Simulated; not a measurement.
Ideal-gas functions of FGeHI, SMILES `[F][GeH][I]` radical at 600 K and 1 bar, from a frequency run at PBE0-D4/def2-TZVP.

Molar mass 219.52 g/mol, point group C1 (symmetry number 1), electronic degeneracy 2, moments of inertia 39.758, 384.481, 420.723 u Å². Harmonic wavenumbers (cm⁻¹, unscaled): 144, 252, 551, 652, 692, 2002.

Use S(trans) = R[1.5 ln M + 2.5 ln T − 1.1517]; rotational temperatures θ = 24.2544 K / I; S(rot) = R[ln(√π/σ · √(T³/θAθBθC)) + 1.5]; for each mode x = 1.438777 ν̃/T, S = R[x/(eˣ − 1) − ln(1 − e⁻ˣ)] and H = RT x/(eˣ − 1); 1 cm⁻¹ = 0.0119627 kJ/mol; R = 8.31446 J/(mol·K).

**Question.** By hand: the entropy, in J/(mol·K).

**Answer.** Translation 190.6. Rotation: θ = 0.6101, 0.0631, 0.0576 K, giving 122.4. Vibration, mode by mode: 17.20, 12.63, 6.58, 5.40, 5.00, 0.40, in all 47.2. Electronic 5.8. Sum 366.0 J/(mol·K).

**Question.** By hand: H − E and G − E in kJ/mol, counted from the electronic energy.

**Answer.** Zero-point energy ½ × 4293 × 0.0119627 = 25.7; thermal vibration 14.4; translation, rotation and pV give 4 RT = 20.0. H − E = 60.1 kJ/mol, and G − E = 60.1 − 600 × 366.0/1000 = -159.5 kJ/mol.

Vibration gives 13 % of the entropy, 17.2 J/(mol·K) of it from the mode under 150 cm⁻¹: soft modes count most, and the harmonic formula is weakest for them. The sum counts one conformer and one mirror image; others add a mixing term.

Wall times of runs on this molecule (4 atoms): PBE0-D4/def2-TZVP relaxation, 20 s; PBE0-D4/def2-TZVP vibrational analysis, 45 s. They ran on 4 threads of Arm Neoverse V2. The hosts were shared, and the program was a development build.
